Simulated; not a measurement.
Isolated molecules relaxed with PBE0-D4/def2-TZVP; ΔE leaves out vibrations. CCSD(T)/CBS is the MP2 limit (def2-TZVPP, def2-QZVPP) plus CCSD(T) − MP2 in def2-TZVPP, frozen cores. For Ge, Se outer-core shells are correlated without core-valence functions, which leaves a few kJ/mol of doubt a bond. Scalar relativity is left out up to krypton. Each species was taken in one conformer, which may not be the lowest.

Reaction (ligand exchange at the Si–Se bond): `[SiH3]C[Se][SiH3]` + `[OH][GeH2][OH]` → `[OH][GeH2][O][SiH3]` + `[SiH3]C[SeH]`

```csv
species,CCSD(T)/CBS(def2) energy (Eh)
`[SiH3]C[Se][SiH3]`,-3021.73851
`[OH][GeH2][OH]`,-2228.90876
`[OH][GeH2][O][SiH3]`,-2519.22859
`[SiH3]C[SeH]`,-2731.43590
```

Question: Work out ΔE.

Answer: ΔE = (-2519.22859) + (-2731.43590) − (-3021.73851) − (-2228.90876) = -0.01722 Eh = -10.8 kcal/mol.

Largest T1 diagnostic among the species: 0.012.

In def2-TZVPP, CCSD(T) changes the Hartree–Fock value by +4.7 kcal/mol (the triples alone add +0.9 kcal/mol) and MP2 changes it by +5.4 kcal/mol. The D4 term adds +1.0 kcal/mol with B3LYP and +0.6 kcal/mol with PBE0; it sums over pairs of atoms, weighted by their polarisabilities, and B3LYP, whose exchange is more repulsive, gets the larger term. From PBE to PBE0 (25 % exact exchange), in def2-TZVPP and without D4, ΔE moves by −1.2 kcal/mol.

B3LYP here is the variant with VWN-RPA as its local correlation; programs differ in this.

Wall-clock times of runs on species here (7 to 12 atoms): PBE0-D4/def2-TZVPP single point (4 runs), 0.8 to 4.4 s each; CCSD(T)/def2-TZVPP single point (4 runs), 15 s to 3.4 min each. They ran on 2 to 4 threads of AMD EPYC 7B13 or Arm Neoverse V1 (where recorded). Some hosts were shared with other jobs. The program was a development build.
